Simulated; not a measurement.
Neutral meitnerium, configuration [Hg] 5f14 6p(1/2: 2, 3/2: 4) 6d7 7s2 (a chosen configuration; the ground configuration is not known). Calculated with a radial shooting solver on a logarithmic mesh with Libxc functionals: Dirac Kohn-Sham, PBE, spin-unpolarised, spherical densities, point nucleus; open shells fill j = l - 1/2 first.

Spin-orbit splittings of the eigenvalues, e(l+1/2) - e(l-1/2), with zeta = 2 splitting/(2l+1) and mean radii in bohr:

shell  occ.  splitting (eV)  zeta (eV)  <r> j=l-1/2  <r> j=l+1/2
2p        6            9337       6225      0.03314      0.04605
3p        6            2245       1496       0.1037       0.1268
3d       10           394.6      157.8       0.1082       0.1145
4p        6           632.3      421.5       0.2362       0.2786
4d       10           104.5      41.79       0.2704       0.2818
4f       14           30.37      8.677       0.2616       0.2669
5p        6           176.5      117.7       0.4882       0.5732
5d       10           25.22      10.09       0.6110       0.6373
5f       14           4.905      1.401       0.7684       0.7881
6p        6           33.54      22.36        1.081        1.331
6d        7               ?          ?        1.901        2.093

Estimate the 6d splitting.

Answer. 2.167 eV (zeta = 0.8669 eV).

Time and hardware: the calculation behind this needed 0.31 s of wall time on one thread (processor not recorded).
